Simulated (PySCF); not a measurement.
C2H10GaNO, singlet (GFN2-xTB optimised geometry):

```
15

Ga    -0.110    -0.462     0.000
C      1.929    -0.462     0.000
H      2.336     0.217     0.749
H      2.333    -0.152    -0.966
H      2.314    -1.464     0.205
C     -1.303     1.191     0.000
H     -2.336     0.915     0.226
H     -1.306     1.688    -0.972
H     -0.980     1.929     0.735
O     -0.879    -1.929    -0.631
H     -0.923    -2.294    -1.508
N     -0.554    -1.240     2.035
H     -1.489    -1.605     1.870
H     -0.567    -0.650     2.861
H      0.057    -2.035     2.200
```

Calculation: B3LYP/def2-TZVP (PySCF 2.14.0).

Q: What are the frontier orbital energies and the dipole moment?

A: HOMO-2 -7.83 eV, HOMO-1 -7.32 eV, HOMO -6.27 eV, LUMO -0.14 eV, LUMO+1 0.85 eV; dipole moment 3.17 D.

On the same geometry PBE/def2-TZVP in PySCF gives HOMO-2 -6.50 eV, HOMO-1 -6.09 eV, HOMO -5.17 eV, LUMO -0.59 eV, LUMO+1 0.39 eV; dipole moment 3.19 D.

Meta-Löwdin charges at B3LYP/def2-TZVP: Ga1 0.71, C2 -0.58, H3 0.11, H4 0.11, H5 0.11, C6 -0.58, H7 0.11, H8 0.11, H9 0.11, O10 -0.79, H11 0.33, N12 -0.49, H13 0.26, H14 0.25, H15 0.25.
